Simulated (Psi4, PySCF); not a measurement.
Conformational energy of SMILES Cc1ccsc1-c1ccco1, singlet. Scanned: dihedral S5–C6–C7–O11; all other coordinates were relaxed at GFN2-xTB. Points at φ and −φ are mirror images. Heavy atoms are numbered in the order of the SMILES Cc1ccsc1-c1ccco1, hydrogens after them in the order of the atoms that carry them; the mirror image has the same energies with the sign of each dihedral reversed.

RKS-B3LYP/6-31G* = restricted B3LYP/6-31G*, spherical d, density fitting // GFN2-xTB (PySCF 2.14.0); PBE-D3(BJ)/def2-SVP // GFN2-xTB (Psi4).

Energies relative to the lowest point of each profile, in kcal/mol:

```json
[
 {"φ / °": "-165", "RKS-B3LYP/6-31G*": "0.9"},
 {"φ / °": "-150", "RKS-B3LYP/6-31G*": "1.1"},
 {"φ / °": "-90", "RKS-B3LYP/6-31G*": "3.4"},
 {"φ / °": "-75", "RKS-B3LYP/6-31G*": "3.1"},
 {"φ / °": "-60", "RKS-B3LYP/6-31G*": "2.2"},
 {"φ / °": "-45", "RKS-B3LYP/6-31G*": "1.2"},
 {"φ / °": "-30", "RKS-B3LYP/6-31G*": "0.4"},
 {"φ / °": "-15", "RKS-B3LYP/6-31G*": "0.1"},
 {"φ / °": "0", "RKS-B3LYP/6-31G*": "0.0"},
 {"φ / °": "15", "RKS-B3LYP/6-31G*": "0.1"},
 {"φ / °": "90", "RKS-B3LYP/6-31G*": "3.4"},
 {"φ / °": "150", "RKS-B3LYP/6-31G*": "1.1"}
]
```

Estimate the PBE-D3(BJ)/def2-SVP values at these points.

-165: 0.8; -150: 1.2; -90: 4.5; -75: 4.1; -60: 3.0; -45: 1.8; -30: 0.8; -15: 0.2; 0: 0.0; 15: 0.2; 90: 4.5; 150: 1.2 (kcal/mol).
